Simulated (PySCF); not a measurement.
A geometry optimisation, step by step.

Species: TcH(CO)5, C₅HO₅Tc (singlet state).
Bonds: Tc1–C3, Tc1–C5, Tc1–C7, Tc1–C9, Tc1–C11, C3–O4, C5–O6, C7–O8, C9–O10, C11–O12. Hydrogens: H2 on Tc1.

Computed by this run: PBE0-D3(BJ)/def2-SVP geometry optimisation, gas phase, def2 core potentials past Kr (PySCF); density fitting, grid level 1; the optimiser is geomeTRIC in internal coordinates, started from a GFN2-xTB structure with every atom displaced at random (about 0.03 Å). The frame can shift and turn from step to step; on so coarse a grid that alone can change the energy by a few meV, and forces under 0.02 eV/Å are noise.

Step 0: E = -17609.1731 eV, largest atomic force 5.624 eV/Å
```
atom  x, y, z in Å  |  force x, y, z in eV/Å
Tc1     0.063   -0.076    0.214   -3.847   3.212  -2.552
H2     -0.013   -0.011    1.833    0.353  -0.177   1.299
C3     -0.074   -0.009   -1.777    1.346  -0.417   0.752
O4      0.067    0.002   -2.901   -0.487   0.149  -1.046
C5      1.954   -0.011    0.233    1.299  -0.512   0.721
O6      3.091    0.024    0.310    0.621   0.157  -0.215
C7     -1.930   -0.014    0.258    1.380  -0.429   0.562
O8     -3.053    0.007    0.275   -1.853   0.151  -0.059
C9     -0.013    1.975    0.369    0.721  -3.185  -0.097
O10    -0.020    3.087    0.453   -0.224   2.670   0.247
C11    -0.008   -1.966    0.340    1.020   0.072   0.288
O12     0.052   -3.090    0.445   -0.329  -1.691   0.100
```

Step 1: E = -17609.6451 eV, largest atomic force 1.270 eV/Å
```
atom  x, y, z in Å  |  force x, y, z in eV/Å
Tc1     0.005   -0.010    0.158   -0.511   0.169  -0.140
H2      0.082   -0.002    1.883   -0.057  -0.012  -0.325
C3     -0.064   -0.010   -1.853    0.585   0.029   0.658
O4     -0.003   -0.009   -2.991   -0.222  -0.009  -0.167
C5      1.991   -0.036    0.299    0.221   0.269  -0.106
O6      3.131   -0.028    0.395   -0.562  -0.093   0.014
C7     -2.020   -0.009    0.231    0.913   0.032   0.153
O8     -3.155   -0.001    0.249   -0.289  -0.025   0.035
C9      0.001    1.997    0.365    0.011  -1.237  -0.287
O10    -0.005    3.122    0.490    0.009   0.724   0.189
C11     0.051   -1.980    0.348   -0.080  -0.095  -0.073
O12     0.102   -3.114    0.477   -0.016   0.249   0.049
```

Step 2: E = -17609.7035 eV, largest atomic force 0.354 eV/Å
```
atom  x, y, z in Å  |  force x, y, z in eV/Å
Tc1    -0.016   -0.008    0.146    0.260  -0.174  -0.078
H2     -0.024   -0.015    1.861    0.019   0.008  -0.113
C3      0.019   -0.008   -1.835    0.002   0.023   0.013
O4      0.084   -0.007   -2.975   -0.052  -0.008  -0.017
C5      1.968    0.032    0.244    0.153  -0.102   0.179
O6      3.105    0.064    0.320   -0.228   0.002  -0.032
C7     -2.004   -0.037    0.265    0.055   0.132  -0.081
O8     -3.142   -0.048    0.314    0.039  -0.030   0.090
C9      0.035    1.954    0.357   -0.323   0.077  -0.049
O10     0.059    3.082    0.507    0.088   0.088   0.072
C11     0.004   -1.980    0.349   -0.012  -0.353   0.005
O12     0.028   -3.112    0.497   -0.001   0.338   0.011
```

Step 3: E = -17609.7126 eV, largest atomic force 0.391 eV/Å
```
atom  x, y, z in Å  |  force x, y, z in eV/Å
Tc1     0.000   -0.001    0.125    0.054  -0.266   0.066
H2      0.009   -0.009    1.826   -0.002   0.017   0.081
C3      0.018   -0.005   -1.848    0.009   0.040  -0.213
O4      0.050   -0.008   -2.990   -0.025  -0.011   0.011
C5      1.975   -0.031    0.262    0.060   0.235   0.021
O6      3.109   -0.042    0.360    0.065  -0.057   0.036
C7     -1.971    0.015    0.265   -0.222  -0.112  -0.087
O8     -3.107    0.023    0.342    0.032   0.017   0.086
C9     -0.042    1.959    0.344    0.187   0.344  -0.007
O10    -0.058    3.086    0.515   -0.046  -0.162   0.015
C11     0.046   -1.972    0.341   -0.117  -0.141  -0.036
O12     0.085   -3.098    0.508    0.005   0.097   0.029
```

Step 4: E = -17609.7253 eV, largest atomic force 0.160 eV/Å
```
atom  x, y, z in Å  |  force x, y, z in eV/Å
Tc1     0.004   -0.010    0.112   -0.020   0.092   0.076
H2      0.039   -0.007    1.814   -0.047  -0.012   0.057
C3     -0.008   -0.014   -1.869    0.103   0.007  -0.073
O4      0.002   -0.019   -3.012   -0.035   0.001   0.027
C5      1.978    0.012    0.292   -0.043  -0.050  -0.145
O6      3.109    0.024    0.418    0.094   0.014   0.082
C7     -1.972   -0.015    0.252   -0.047  -0.037  -0.013
O8     -3.107   -0.018    0.343   -0.009   0.010   0.053
C9     -0.001    1.963    0.341    0.004   0.081  -0.059
O10     0.004    3.088    0.525   -0.012  -0.143   0.012
C11     0.021   -1.982    0.329    0.036   0.115  -0.054
O12     0.044   -3.106    0.504   -0.022  -0.079   0.038
```

Step 5: E = -17609.7296 eV, largest atomic force 0.091 eV/Å
```
atom  x, y, z in Å  |  force x, y, z in eV/Å
Tc1     0.005   -0.009    0.110   -0.027   0.052  -0.064
H2      0.000   -0.018    1.817    0.005   0.007  -0.026
C3      0.015   -0.006   -1.876    0.017  -0.012   0.015
O4      0.029   -0.006   -3.019   -0.015   0.003   0.037
C5      1.984    0.011    0.276   -0.074  -0.031   0.009
O6      3.115    0.023    0.406    0.025   0.008   0.018
C7     -1.976   -0.020    0.266    0.018  -0.007  -0.030
O8     -3.109   -0.024    0.379    0.037   0.001   0.036
C9     -0.003    1.963    0.331    0.003  -0.019   0.011
O10    -0.002    3.087    0.517   -0.008  -0.027  -0.002
C11     0.020   -1.980    0.330    0.036   0.080  -0.026
O12     0.038   -3.104    0.514   -0.017  -0.055   0.021
```

Step 6: E = -17609.7316 eV, largest atomic force 0.038 eV/Å
```
atom  x, y, z in Å  |  force x, y, z in eV/Å
Tc1     0.007   -0.007    0.099    0.022  -0.025  -0.019
H2     -0.001   -0.010    1.805    0.001   0.002  -0.012
C3      0.016   -0.008   -1.885   -0.011   0.003  -0.005
O4      0.020   -0.010   -3.028    0.003   0.000   0.012
C5      1.983    0.011    0.282   -0.027  -0.006   0.001
O6      3.113    0.022    0.428    0.005   0.002   0.013
C7     -1.970   -0.021    0.267   -0.017   0.003  -0.014
O8     -3.101   -0.026    0.402    0.024  -0.004   0.019
C9     -0.006    1.960    0.325    0.002   0.032   0.006
O10    -0.009    3.083    0.521   -0.006   0.000  -0.002
C11     0.024   -1.977    0.322    0.009   0.016  -0.003
O12     0.038   -3.099    0.514   -0.005  -0.025   0.005
```

Step 7: E = -17609.7323 eV, largest atomic force under 0.02 eV/Å
```
atom  x, y, z in Å  |  force x, y, z in eV/Å
Tc1     0.010   -0.007    0.090    0.011  -0.005  -0.002
H2      0.000   -0.011    1.794    0.001   0.004   0.005
C3      0.015   -0.006   -1.894   -0.012  -0.005  -0.001
O4      0.012   -0.007   -3.037    0.010   0.002  -0.009
C5      1.984    0.011    0.289   -0.003   0.006  -0.004
O6      3.110    0.021    0.455    0.005   0.000   0.007
C7     -1.964   -0.024    0.270   -0.008   0.004   0.009
O8     -3.092   -0.032    0.427   -0.004  -0.005   0.002
C9     -0.009    1.963    0.315    0.007  -0.005   0.012
O10    -0.018    3.084    0.514   -0.005   0.001  -0.011
C11     0.029   -1.977    0.315   -0.003   0.002  -0.001
O12     0.038   -3.098    0.513    0.002   0.001  -0.006
```

Step 8: E = -17609.7325 eV, largest atomic force under 0.02 eV/Å
```
atom  x, y, z in Å  |  force x, y, z in eV/Å
Tc1     0.011   -0.007    0.088   -0.005   0.003   0.003
H2      0.000   -0.007    1.793    0.003  -0.001   0.001
C3      0.015   -0.007   -1.896   -0.004  -0.004   0.003
O4      0.012   -0.008   -3.039    0.006   0.002  -0.003
C5      1.984    0.013    0.291    0.003   0.002  -0.002
O6      3.110    0.024    0.462   -0.003   0.001   0.003
C7     -1.964   -0.026    0.273    0.005   0.002   0.009
O8     -3.091   -0.036    0.436   -0.004  -0.003  -0.001
C9     -0.010    1.962    0.313    0.002  -0.007  -0.001
O10    -0.021    3.084    0.510   -0.003   0.009  -0.005
C11     0.030   -1.977    0.311   -0.002  -0.007   0.002
O12     0.040   -3.099    0.508    0.003   0.003  -0.007
```

Task: Summarise the path.

Result: The energy falls by 53.97 kJ/mol from step 0 to step 8; nine tenths of that is first reached at step 2. It falls at every step. The largest force goes from 5.624 to under 0.02 eV/Å. Among the bonds Tc1–C5 changes most, from 1.892 to 1.983 Å; the atoms move by 0.108 Å rms after alignment.

Task: Follow the three bonds and two angles with the largest change from start to end.

Result: 
```csv
step,E above end (kJ/mol),largest force (eV/Å),Tc1–C5 (Å),Tc1–C11 (Å),Tc1–H2 (Å),Tc1–C3–O4 (°),C3–Tc1–C7 (°)
0,53.97,5.624,1.892,1.896,1.622,168.9,87.3
1,8.43,1.270,1.991,1.980,1.727,174.9,90.1
2,2.79,0.354,1.986,1.983,1.715,177.8,94.4
3,1.92,0.391,1.980,1.983,1.701,178.9,94.6
4,0.69,0.160,1.982,1.984,1.702,179.2,93.7
5,0.27,0.091,1.986,1.983,1.707,179.5,94.8
6,0.08,0.038,1.985,1.982,1.706,179.9,95.1
7,0.01,under 0.02,1.984,1.983,1.704,179.7,95.4
8,0.00,under 0.02,1.983,1.982,1.705,179.7,95.5
```

The cost below is that of the whole optimisation. The run took 2.6 min wall on one thread, Intel Xeon Platinum 8488C (x86_64), shared host with 192 logical CPUs at a one-minute load of 12, and the process peaked at 0.77 GiB of memory.
